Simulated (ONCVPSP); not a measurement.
# Pseudopotential generation for iron: ONCV, PBE, scalar-relativistic.

ONCVPSP 4.0.1 input, shortened (lines: element, Z, core and valence counts, functional; n l f; lmax; l rc ep ncon nbas qcut; lloc lpopt rc5 dvloc0; l nproj debl; icmod fcfact rcfact), PBE, scalar-relativistic:

```
  Fe 26.00    5    2        4      upf
    1    0    2.00
    2    0    2.00
    2    1    6.00
    3    0    2.00
    3    1    6.00
    3    2    6.00
    4    0    2.00
    2
    0    2.05    0.00    4    7    3.50
    1    2.15    0.28    4    7    3.30
    2    0.95    0.00    4    9   13.30
    4    5    0.90    0.00
    0    1    2.10
    1    3    2.20
    2    1    2.40
    2    0.15    1.15
```

All-electron outer shells of the reference configuration (PBE, scalar-relativistic, ld1.x):

```csv
shell,level (eV),outermost node (bohr),outermost maximum (bohr)
3p,-60.04,0.30,0.72
3d,-7.50,–,0.71
4s,-5.29,1.00,2.41
```

Q: Estimate the cutoffs (Ha) at which the residual kinetic energy of the hardest occupied pseudo-wave falls to 1 and 0.1 mHa per electron.

A: 80 Ha and 144 Ha.

Q: Does the potential have ghost states?

A: Ghosts flagged at negative energy: s at -202.8 eV, p at -7074.4 eV; GHOST(+) flagged for p at 127.9 eV, p at 401.0 eV. A true bound ghost makes a file unfit for plane-wave use.

Q: Which valence shell sets the plane-wave cutoff?

A: 3d: 80 Ha for 1 mHa per electron, against 5 Ha for 4s.

Its largest configuration-test error is -27 meV (3d6 4s0). 1 of 4 tests not solved or not reliable.

Timing: the ONCVPSP run behind this needed 5.4 s of wall time on one thread (processor not recorded).
